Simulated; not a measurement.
Stepwise reaction of `C#C[SiH](F)F` with hydrogen, as a gas-phase model of exchange steps in deposition or etching. ΔE in kJ/mol; ΔG adds harmonic PBE0-D4 terms to CCSD(T)/CBS, at 1 bar.

Computed with an electronic-structure code on PBE0-D4/def2-TZVP structures; ΔE is electronic, products minus reactants. CCSD(T)/CBS is the MP2 limit (def2-TZVPP, def2-QZVPP) plus CCSD(T) − MP2 in def2-TZVPP, frozen cores. This one scheme is used for every species. DFT in def2-TZVPP. B3LYP here is the variant with VWN-RPA as its local correlation; programs differ in this.

| step | reaction | PBE-D4 | B3LYP-D4 | ωB97M-V | CCSD(T)/CBS | ΔG(600 K) |
| --- | --- | --- | --- | --- | --- | --- |
| 1 | `C#C[SiH](F)F` + H₂ → `C#C[SiH2]F` + H–F | 127.0 | 135.1 | 135.7 | 132.6 | 128.9 |

(1) Give the row of step 2, `C#C[SiH2]F` + H₂ → `C#C[SiH3]` + H–F. (An estimate is asked.)

(2) By hand: ΔE of the 2 steps together at CCSD(T)/CBS.

## Answers

(1) The calculation gave: 
```csv
step,reaction,PBE-D4,B3LYP-D4,ωB97M-V,CCSD(T)/CBS,ΔG(600 K)
2,`C#C[SiH2]F` + H₂ → `C#C[SiH3]` + H–F,105.2,114.8,114.5,111.9,113.8
```

(2) (132.6) + (111.9) = 244.5 kJ/mol, or 122.2 kJ/mol a step.

In ΔE each step is lower than the one before. All are uphill at CCSD(T)/CBS. ΔG lies between 113.8 and 128.9 kJ/mol a step. PBE-D4 differs from CCSD(T)/CBS by -6.7 to -5.6 kJ/mol a step. Isolated molecules leave out the surface, adducts and barriers. Largest T1 diagnostic: 0.013.

Wall times of runs on species here (2 to 7 atoms): CCSD(T)/def2-QZVPP single point (3 runs), 0.15 to 8.5 s each on 2 threads, plus one NVIDIA H100 GPU for one of the runs; PBE0-D4/def2-TZVP vibrational analysis (5 runs), 0.15 s to 4.4 min each on 2 threads. The processor wasn't recorded. Some GPUs were shared with other jobs. The program was a development build.
